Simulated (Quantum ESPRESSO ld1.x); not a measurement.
Results of a calculation; reference values are marked as such.
Species: In3+. Configuration: [Kr] 4d10. Level of theory: scalar-relativistic Kohn-Sham, LDA (Slater exchange, Perdew-Zunger correlation), spin-polarised, spherical densities, point nucleus, Latter tail correction (ld1.x of Quantum ESPRESSO 7.5).

Normalised radial functions P(r) = r R(r), r in bohr:

| r | 4s |
|---|---|
| 0.001737 | 0.0845 |
| 0.00257 | 0.1166 |
| 0.003804 | 0.1574 |
| 0.005674 | 0.2062 |
| 0.008398 | 0.2541 |
| 0.01243 | 0.2855 |
| 0.01839 | 0.2700 |
| 0.02744 | 0.1630 |
| 0.04061 | -0.0576 |
| 0.0601 | -0.3375 |
| 0.08965 | -0.4698 |
| 0.1327 | -0.1742 |
| 0.1964 | 0.4613 |
| 0.2906 | 0.6857 |
| 0.4335 | -0.1340 |
| 0.6416 | -1.1391 |
| 0.9495 | -1.1171 |
| 1.416 | -0.4482 |
| 2.096 | -0.0765 |
| 3.102 | -0.0043 |

4s: eigenvalue -150.39 eV, 3 radial nodes at r = 0.0372, 0.149, 0.414 bohr, <r> = 0.847 bohr, 90 % of the charge inside 1.23 bohr.

Cost: the calculation behind this took 1.6 s (wall time) on one thread (processor not recorded).
